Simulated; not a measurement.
Reactions of CH8BNSi (`C[SiH2]BN`).

Program: an electronic-structure code. Geometries: PBE0-D4/def2-TZVP. ΔE: electronic, gas phase. CCSD(T)/CBS adds triple-zeta CCSD(T) − MP2 to the extrapolated MP2 energy (def2 sets, frozen cores). This one scheme is used for every species. DFT in def2-TZVPP. Elements past krypton have def2 core potentials. For Br, Ge, Se, Te outer-core shells are correlated without core-valence functions, which leaves a few kJ/mol of doubt a bond. Scalar relativity is left out up to krypton. Each species was taken in one conformer, which may not be the lowest.

```json
{"reaction": "`C[SiH2]BN` + `C=C` → `C=C[SiH2]BN` + CH₄", "PBE-D4 (eV)": "-0.11", "CCSD(T)/CBS(def2) (eV)": "-0.09"}
{"reaction": "`C[SiH2]BN` + `N=C(O)Br` → `N=C(O)BN` + `C[SiH2]Br`", "PBE-D4 (eV)": "-2.00", "CCSD(T)/CBS(def2) (eV)": "-2.26"}
{"reaction": "`C[SiH2]BN` + `C[SeH]` → `C[SiH2][Se]C` + `BN`", "PBE-D4 (eV)": "-0.80", "CCSD(T)/CBS(def2) (eV)": "-0.90"}
{"reaction": "`C[SiH2]BN` + PH₃ → `C[SiH2]P` + `BN`", "PBE-D4 (eV)": "-0.41", "CCSD(T)/CBS(def2) (eV)": "-0.43"}
{"reaction": "`C[SiH2]BN` + H₂O → `NB[SiH2]O` + CH₄", "PBE-D4 (eV)": "-0.83", "CCSD(T)/CBS(def2) (eV)": "-0.89"}
{"reaction": "`C[SiH2]BN` + H₂S → `C[SiH2]BS` + NH₃", "PBE-D4 (eV)": "0.35", "CCSD(T)/CBS(def2) (eV)": "0.37"}
{"reaction": "`C[SiH2]BN` + `O[SiH3]` → `C[SiH2]BO[SiH3]` + NH₃", "PBE-D4 (eV)": "0.19", "CCSD(T)/CBS(def2) (eV)": "0.11"}
{"reaction": "`C[SiH2]BN` + `[PH2][GeH2][SH]` → `C[SiH2][GeH2][PH2]` + `NBS`", "PBE-D4 (eV)": "-0.61", "CCSD(T)/CBS(def2) (eV)": "-0.60"}
{"reaction": "`C[SiH2]BN` → `CB(N)[SiH3]`", "PBE-D4 (eV)": "-0.10", "CCSD(T)/CBS(def2) (eV)": "-0.07"}
{"reaction": "`C[SiH2]BN` + H₂Te → `C[SiH2][TeH]` + `BN`", "PBE-D4 (eV)": "-0.80", "CCSD(T)/CBS(def2) (eV)": "-0.90"}
```

Largest T1 diagnostic: 0.014, for `N=C(O)BN`.

Wall times of runs on species here (3 to 14 atoms): PBE-D4/def2-TZVPP single point (25 runs), 0.2 to 11 s each; PBE0-D4/def2-TZVPP single point (25 runs), 0.2 to 17 s each; PBE0-D4/def2-TZVP relaxation (25 runs), 0.6 s to 2.7 min each; PBE0-D4/def2-TZVP vibrational analysis (22 runs), 0.8 s to 3.9 min each; CCSD(T)/def2-TZVPP single point (25 runs), 0.3 s to 12 min each. They ran on 2 to 4 threads of various AMD EPYC and Arm Neoverse processors (where recorded). Some hosts were shared, so the times are rough. The program was a development build.
